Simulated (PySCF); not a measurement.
**$^{31}$P chemical shifts**

[PySCF: shielding tensors at PBE0/pcSseg-1 (GIAO); GFN2-xTB structure; no solvent model; rapidly exchanging positions averaged; a single conformation; non-relativistic]

Shieldings were converted by a linear fit to measured shifts: $^{31}$P (scatter 18.1 ppm rms vs H3PO4, solution or neat liquid). A few per cent of atoms miss by over 2 rms, more outside the fitted compound classes.

Question: Give the $^{31}$P shifts of `C=C/C=P/P(C)C`, `C=C[P@H](=O)CC`, `O=[PH]1CCCC1`, `Cc1cpc(F)s1`, `C=CP(C)(C)=O`.

Answer: 
```tsv
compound	environment	δ (ppm)
[CH2:1]=[CH:2]/[CH:3]=[P:4]/[P:5]([CH3:6])[CH3:7]	P4: phosphorus bonded to C, P	294.8
[CH2:1]=[CH:2]/[CH:3]=[P:4]/[P:5]([CH3:6])[CH3:7]	P5: phosphorus bonded to 2 C, P	-39.4
C=C[P@H](=O)CC	phosphorus bonded to 2 C, O, H	-2.4
O=[PH]1CCCC1	phosphorus bonded to 2 C, O, H, in a 5-membered ring	17.5
Cc1cpc(F)s1	phosphorus bonded to 2 C, in a 5-membered ring	131.7
C=CP(C)(C)=O	phosphorus bonded to 3 C, O	5.3
```

Question: Order these by $^{31}$P shift, lowest first.
A. CP(C(F)=C(F)F)C(F)=C(F)F
B. Cc1pcc(F)s1
C. Cc1pc(F)cs1
D. CP1(=O)CCC1
E. CC[C@@H]1C[P@H]1=O
F. P[SiH]1CC1

Answer: F (-242.1 ppm, phosphorus bonded to Si, 2 H), E (-67.4 ppm, phosphorus bonded to 2 C, O, H, in a 3-membered ring), A (-42.4 ppm, phosphorus bonded to 3 C), D (20.6 ppm, phosphorus bonded to 3 C, O, in a 4-membered ring), C (151.0 ppm, phosphorus bonded to 2 C, in a 5-membered ring), B (182.0 ppm, phosphorus bonded to 2 C, in a 5-membered ring).

Time and hardware: 11 timed runs behind this (PBE0/pcSseg-1 NMR shielding; inputs of 11 to 17 atoms) took 8.5 s to 2.1 min of wall time each (median 34 s), on one thread of various Arm Neoverse and Intel Xeon processors (where recorded). Some hosts were shared with other jobs.
